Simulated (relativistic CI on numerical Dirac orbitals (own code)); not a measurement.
## Cf25+: sensitivity of the levels to the model

Base calculation: Dirac-Coulomb-Breit CI, separate exchange-only KLI orbitals for each configuration, model QED, unscaled Slater integrals.

Configurations in the expansion (outside the closed core [Kr] 4d10 4f14): 5s2 5p6 5d5, 5s2 5p6 5d4 5f, 5s2 5p5 5d6, 5s2 5p6 5d4 6p, 5s2 5p6 5d3 5f 6s, 5s2 5p6 5d3 6s 6p, 5s2 5p6 5d3 6s2, 5s2 5p6 5d2 5f 6s2, 5s2 5p6 5d2 6s2 6p, 5p6 5d7, 5p5 5d8. Double excitations out of closed p, d and f shells are left out; levels of such configurations are missing from the list, as are those of other unlisted configurations, and high levels can miss mixing partners.

Variants: (1) only the first 3 configurations. Shifts of the energy above 5s2 5p6 5d5 4P_5/2, in cm⁻¹, for the lowest level and the first level of each name with at least 55 % of one term (blank where a level changes its place among those of its configuration and J or its character, or is not in the variant):

| Level | Base | Δ(1) |
| --- | --- | --- |
| 5s2 5p6 5d5 4P_5/2 | 0 | 0 |
| 5s2 5p6 5d5 2D_3/2 | 190685 | +262 |
| 5s2 5p6 5d5 4G_9/2 | 248848 | -258 |
| 5s2 5p6 5d5 4D_1/2 | 255328 | -246 |
| 5s2 5p6 5d5 2I_13/2 | 258597 | -271 |
| 5s2 5p6 5d5 2G_7/2 | 281151 | -269 |
| 5s2 5p6 5d5 4F_5/2 | 282467 | +75 |
| 5s2 5p6 5d5 2P_3/2 | 347871 | +133 |
| 5s2 5p5 5d6 4H°_13/2 | 1176438 | -262 |
| 5s2 5p5 5d6 4I°_15/2 | 1203026 | -268 |

At this charge energies of transitions that change n are usually good to better than 1 %, and those within a shell (Δn = 0) to a few per cent. Terms inside the open d or f shell come out 10 to 20 % too wide with unscaled integrals.

Ionisation energy from the two ground configurations alone: base 694.153 eV. The NIST ASD value (theoretical) is 695 eV.

LS names give the leading component of a level, which can be under half, so a name can repeat, a term be missing and a line seem to break the LS rules.

Run times: of two timed runs behind this, the shorter needed 0.31 s of wall time and the longer 1.1 s, on one thread of Intel Xeon 6975P-C (Granite Rapids). The hosts were shared with other jobs.
